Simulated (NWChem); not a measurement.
|  | SMILES | formula | geometry optimised at |
|---|---|---|---|
| A | [NH2][InH][F] | InNH3F | PBE0/def2-SVP |
| B | [Zn]([SeH])[SiH3] | ZnSiH4Se | B3LYP/6-31G* (spherical d) |
| C | C[N+]#[C-]->[Au][OH] | C2H4AuNO | PBE0/def2-SVP |
| D | [OH][Al]([F])[Cl] | AlHOClF | PBE0/def2-SVP |

Problem. Rank by dipole moment, lowest first, as NWChem gives it at B3PW91/def2-SVP; def2 core potentials past Kr. Flexible species stand in one conformer each, which need not be the lowest.

Solution. B (1.10 D), D (1.92 D), A (3.26 D), C (7.76 D)
